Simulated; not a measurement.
`CS[SiH]` + `OB(Cl)O[SiH3]` → `CS[Si]O[SiH3]` + `OBCl`  (redistribution)

Calculated with an electronic-structure code (gas phase, PBE0-D4/def2-TZVP geometries, no zero-point term in ΔE). CBS: MP2 limit from def2 TZ/QZ plus the TZ coupled-cluster correction, frozen cores. This one scheme is used for every species. One conformer a species, not always the lowest.

```tsv
species	CCSD(T)/CBS(def2) energy (Eh)
`CS[SiH]`	-727.28803
`OB(Cl)O[SiH3]`	-926.59502
`CS[Si]O[SiH3]`	-1092.84576
`OBCl`	-561.03999
```

Question: Work out ΔE.

Answer: ΔE = (-1092.84576) + (-561.03999) − (-727.28803) − (-926.59502) = -0.00270 Eh = -7.1 kJ/mol.

Largest T1 diagnostic among the species: 0.016.

From BLYP to BHLYP (50 % exact exchange), in def2-TZVPP and without D4, ΔE moves by +6.7 kJ/mol. In def2-TZVPP, CCSD(T) changes the Hartree–Fock value by −6.0 kJ/mol (the triples alone add −1.6 kJ/mol) and MP2 changes it by −10.9 kJ/mol.

Wall-clock times of runs on species here: PBE0-D4/def2-TZVP vibrational analysis (4 runs), 34 s to 2.1 min each. They ran on 2 to 4 threads of various Arm Neoverse and Intel Xeon processors (where recorded). Some shared hosts; development build.
